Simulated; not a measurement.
Saddle point of CH6AlClO, singlet (CH₄AlClO ([CH3][Al]([OH])[Cl]) + H₂ → CH₅AlO ([CH3][AlH][OH]) + HCl; bonds formed: Al1–H6, Cl2–H5; bonds broken: Al1–Cl2, H5–H6), PBE0-D4/def2-TZVP structure:

```xyz
10
angstrom
Al -0.3686 -0.1444 0.2538
Cl 1.8742 -0.5029 1.5432
C 0.1548 0.5745 -1.4644
O -1.4036 0.7166 1.2839
H 0.9581 -1.4513 1.1656
H -0.2614 -1.7640 0.5352
H 0.9997 0.0279 -1.8900
H 0.4405 1.6259 -1.3733
H -0.6717 0.5207 -2.1792
H -1.7219 0.3968 2.1253
```

Energies are electronic, without zero-point energy. Barriers and step energies count from the start structure reached by relaxing down the imaginary mode; all methods use the PBE0-D4 structures, on which another method's saddle can fall below an end. Basis: def2-TZVPP, with def2-QZVPP for the basis limit; cores frozen in the correlated methods. B3LYP uses VWN-RPA correlation. Extrapolation: Hartree–Fock as exp(−7.88 √X), correlation as X^−2.97.

```json
{"method": "SPW92", "barrier (kcal/mol)": "27.14", "step energy (kcal/mol)": "30.76"}
{"method": "PBE-D4", "barrier (kcal/mol)": "31.80", "step energy (kcal/mol)": "32.52"}
{"method": "BLYP-D4", "barrier (kcal/mol)": "34.33", "step energy (kcal/mol)": "33.13"}
{"method": "r2SCAN-D4", "barrier (kcal/mol)": "?", "step energy (kcal/mol)": "34.73"}
{"method": "B97M-V", "barrier (kcal/mol)": "34.23", "step energy (kcal/mol)": "31.30"}
{"method": "PBE0-D4", "barrier (kcal/mol)": "?", "step energy (kcal/mol)": "33.01"}
{"method": "B3LYP-D4", "barrier (kcal/mol)": "35.91", "step energy (kcal/mol)": "33.42"}
{"method": "r2SCAN0-D4", "barrier (kcal/mol)": "36.25", "step energy (kcal/mol)": "34.67"}
{"method": "BHLYP-D4", "barrier (kcal/mol)": "38.62", "step energy (kcal/mol)": "33.88"}
{"method": "CAM-B3LYP-D4", "barrier (kcal/mol)": "36.32", "step energy (kcal/mol)": "32.85"}
{"method": "wB97X-V", "barrier (kcal/mol)": "37.06", "step energy (kcal/mol)": "32.97"}
{"method": "wB97M-V", "barrier (kcal/mol)": "37.12", "step energy (kcal/mol)": "33.21"}
{"method": "B2PLYP", "barrier (kcal/mol)": "37.21", "step energy (kcal/mol)": "33.79"}
{"method": "PBE-QIDH", "barrier (kcal/mol)": "36.83", "step energy (kcal/mol)": "33.90"}
{"method": "RPA on PBE", "barrier (kcal/mol)": "36.23", "step energy (kcal/mol)": "30.79"}
{"method": "HF", "barrier (kcal/mol)": "44.03", "step energy (kcal/mol)": "34.01"}
{"method": "MP2", "barrier (kcal/mol)": "?", "step energy (kcal/mol)": "34.70"}
{"method": "CCSD", "barrier (kcal/mol)": "38.24", "step energy (kcal/mol)": "32.64"}
{"method": "CCSD(T)", "barrier (kcal/mol)": "37.35", "step energy (kcal/mol)": "32.80"}
```

Problem. Fill in the withheld barriers. (An estimate is asked for; the value comes from the calculation.)

Solution. Computed: MP2 38.45; r2SCAN-D4 34.79; PBE0-D4 34.17 kcal/mol. Each is the energy of the saddle less that of the start structure, by the same method.

For comparison, the barrier by CCSD(T) at an estimated basis limit (MP2 extrapolated from triple and quadruple zeta, plus CCSD(T) − MP2 in triple zeta) is 38.33 kcal/mol.

No T1 diagnostic of these runs exceeds 0.011.

Labels in which every atom is bracketed show which atoms are joined, not bond orders.

For scale, one of the runs: CCSD(T)/def2-TZVPP, 230 basis functions, launched by `dft run in.yaml --threads 4 --pin off --events-out ev --progress --plain --max-ram 9574MiB`. The run took 79 s on 4 CPU threads of an Arm Neoverse V1 (shared host), with 3.8 GiB of host memory at its peak.
